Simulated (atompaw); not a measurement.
**Building the PAW (atompaw) potential for Yb (Z = 70) (PBE, scalar-relativistic).**

| Quantity | Value |
| --- | --- |
| Element | Yb (Z = 70) |
| Generator | atompaw 4.2.0.5 |
| Type | PAW |
| Functional | PBE |
| Relativity | scalar-relativistic |
| Frozen core | [Kr] 4d10 |
| Valence charge | 24 |
| Reference configuration | 4f14 5s2 5p6 5d0 6s0 6p0 (charge +2) |
| Partial waves | 5s (bound): rc 1.70 bohr; 6s (bound, empty): rc 2.25 bohr; 5p (bound): rc 2.25 bohr; 6p (bound, empty): rc 2.25 bohr; 5d (bound, empty): rc 2.25 bohr; 5d channel at 4.2 Ry: rc 2.25 bohr; 4f (bound): rc 0.70 bohr; 4f channel at 3.2 Ry: rc 0.70 bohr |
| Local potential | troulliermartins scheme with l = 4 at 0.5 Ry, radius 2.25 bohr |
| Core correction | smooth core density matched at 2.10 bohr |
| Augmentation charge | besselshape compensation charge, radius 1.80 bohr; PAW radius 2.25 bohr; waves and projectors: custom polynom2 7 10 vanderbiltortho |

All-electron outer shells of the reference configuration (PBE, scalar-relativistic, ld1.x):

```tsv
shell	level (eV)	outermost node (bohr)	outermost maximum (bohr)
4p	-352.82	0.26	0.48
4d	-192.52	0.24	0.49
5s	-69.72	0.58	1.07
5p	-42.15	0.62	1.24
4f	-17.63	–	0.49
6s	-15.26	1.45	2.90
5d	-13.38	0.70	1.85
6p	-10.45	1.75	3.58
```

Question: Does the generator finish with these settings?

Answer: No. atompaw 4.2.0.5 stopped with "atompaw: The overlap operator has at least one negative eigenvalue!": the overlap operator built from these waves and projectors is not positive definite.

Run time: the atompaw run behind this lasted 27 s of wall time on one thread (processor not recorded).
